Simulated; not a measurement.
Consider the substitution at a C–C bond: `CCC(C)F` + `C[SiH](S)S` → `CS[SiH](C)S` + `CCCF`.

Program: an electronic-structure code. Geometries: PBE0-D4/def2-TZVP. ΔE: electronic, gas phase. CBS: MP2 limit from def2 TZ/QZ plus the TZ coupled-cluster correction, frozen cores. Each species was taken in one conformer, which may not be the lowest.

`CCC(C)F`:

Cartesian coordinates in Å:
```
C 1.584 0.482 -1.015
C 0.521 0.562 0.065
C -0.534 -0.514 -0.054
C -1.607 -0.436 1.002
F 0.088 -1.761 0.048
H 2.333 1.266 -0.889
H 2.096 -0.482 -0.985
H 1.145 0.596 -2.010
H 0.014 1.533 0.029
H 0.977 0.484 1.058
H -0.983 -0.485 -1.056
H -2.163 0.500 0.910
H -1.163 -0.479 2.000
H -2.309 -1.265 0.898
```

`C[SiH](S)S`:

Cartesian coordinates in Å:
```
C -1.359 -0.353 -0.423
Si 0.452 0.062 -0.338
S 1.324 -1.439 0.911
S 0.840 2.038 0.378
H -1.505 -1.353 -0.838
H -1.811 -0.322 0.571
H -1.877 0.368 -1.059
H 1.076 0.078 -1.685
H 2.552 -0.895 0.890
H 0.310 1.816 1.593
```

`CS[SiH](C)S`:

Cartesian coordinates in Å:
```
C 1.742 0.375 -1.075
S 0.654 -1.056 -1.323
Si -0.708 -0.796 0.288
C -1.649 0.810 0.226
S 0.288 -0.776 2.188
H 2.606 0.232 -1.723
H 2.078 0.426 -0.039
H 1.242 1.303 -1.352
H -1.607 -1.971 0.167
H -2.203 0.881 -0.712
H -0.973 1.665 0.294
H -2.358 0.870 1.056
H 0.888 -1.964 2.004
```

`CCCF`:

Z-matrix (Å, degrees):
```
C
C 1 1.519
H 1 1.091 2 110.8
H 1 1.092 2 111.2 3 -120.1
H 1 1.094 2 111.1 3 119.8
C 2 1.507 1 113.2 3 -59.2
H 2 1.095 1 110.4 3 62.7
H 2 1.096 1 110.4 3 -179.7
F 6 1.387 2 110.4 1 62.4
H 6 1.096 2 111.3 1 -56.6
H 6 1.094 2 111.5 1 -178.4
```

```tsv
species	CCSD(T)/CBS(def2) energy (Eh)
`CCC(C)F`	-257.43047
`C[SiH](S)S`	-1126.36796
`CS[SiH](C)S`	-1165.62487
`CCCF`	-218.16231
```

Work out ΔE.

ΔE = (-1165.62487) + (-218.16231) − (-257.43047) − (-1126.36796) = 0.01125 Eh = +29.5 kJ/mol.

What do rigid-rotor, harmonic-oscillator terms from PBE0-D4/def2-TZVP frequencies (298.15 K, 1 bar) make of the CCSD(T)/CBS value? (Best estimate.)

The program gave: ΔZPE = +5.5 kJ/mol, ΔH = +35.6 kJ/mol, ΔS = 7 J/(mol·K), ΔG = +33.5 kJ/mol.

Largest T1 diagnostic among the species: 0.011.

From BLYP to BHLYP (50 % exact exchange), in def2-TZVPP and without D4, ΔE moves by +4.8 kJ/mol. The D4 term adds −3.8 kJ/mol with B3LYP and −2.2 kJ/mol with PBE0; it sums over pairs of atoms, weighted by their polarisabilities, and B3LYP, whose exchange is more repulsive, gets the larger term.

B3LYP here is the variant with VWN-RPA as its local correlation; programs differ in this.

Wall times of runs on species here (10 to 14 atoms): PBE0-D4/def2-TZVPP single point (4 runs), 1.7 to 7 s each; PBE0-D4/def2-TZVP relaxation (4 runs), 10 to 45 s each; PBE0-D4/def2-TZVP vibrational analysis (4 runs), 71 s to 4 min each; CCSD(T)/def2-TZVPP single point (4 runs), 36 s to 8.5 min each. They ran on 2 to 4 threads of Arm Neoverse V1 or Intel Xeon Platinum 8175M (where recorded). Some hosts were shared with other jobs. The program was a development build.
